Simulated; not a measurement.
A structure relaxed at r2SCAN-D4/def2-SVP, charge 0, singlet:

```xyz
4

Au   -0.6235    0.0842    0.1161
C     1.2245   -0.1654   -0.2291
O     2.3355   -0.3154   -0.4361
Br   -2.9365    0.3966    0.5491
```

Task: Give its formula, name or SMILES and point group.

Result: Au(CO)Br (AuCBrO). Point group C∞v (tolerance 0.1 Å).

Task: Summarise the bond lengths by kind (pairs closer than 1.2 times the sum of covalent radii, bridged metal pairs left out).

Result: 1 × Au–C 1.90 Å; 1 × C–O 1.14 Å; 1 × Au–Br 2.37 Å. The metal has 2 neighbours: C 1.90 Å, Br 2.37 Å.

In the def2 sets Au takes a core potential; there is no spin–orbit coupling.

Timing: the r2SCAN-D4/def2-SVP relaxation behind this (4 atoms in its input) took 17 s (wall time) on 4 threads of Arm Neoverse N1. The host was shared, and the program was a development build.
